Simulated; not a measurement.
Effect of the nuclear size on the californium ion Cf3+, [Rn] 5f9. All-electron calculation, Dirac Kohn-Sham, BLYP, spin-unpolarised, spherical densities, finite nucleus; open shells are shared between the two j in proportion to 2j + 1; Fermi nuclear charge, rms radius 5.84 fm. Program: a radial shooting solver on a logarithmic mesh with Libxc functionals. The rms radius is varied about that value; shifts are against it.

rms radius (fm)  total energy shift (eV)  density at nucleus (e/bohr^3)  1s1/2 shift (meV)  2s1/2 shift (meV)  5p1/2 shift (meV)  6s1/2 shift (meV)  6p1/2 shift (meV)  5f7/2 shift (meV)  7s1/2 (empty) shift (meV)
4.8618                              -205                       1.16e+07             -77700             -14000              -20.4              -50.4              -3.16               4.06                      -8.39
5.2591                              -123                      1.102e+07             -46800              -8440              -12.3              -30.4              -1.91               2.45                      -5.06
5.8435                                 0                      1.028e+07              0.000              0.000              0.000              0.000              0.000              0.000                      0.000
6.0714                              49.4                      1.002e+07              18700               3370               4.94               12.1              0.765             -0.979                       2.02
6.7843                               208                      9.314e+06              78800              14200               20.9               51.1               3.23              -4.13                       8.50

Slopes of the eigenvalues against <r^2> in GHz/fm^2, as finite differences over the two radii next to the reference (eigenvalue slopes, not the field-shift constants of lines): 1s1/2 1720000, 2s1/2 310000, 5p1/2 453, 6s1/2 1120, 6p1/2 70.2, 5f7/2 -90.1, 7s1/2 (empty) 186.

Time and hardware: 5 timed runs behind this took 0.16 to 0.17 s of wall time each (median 0.16 s), on one thread (processor not recorded).
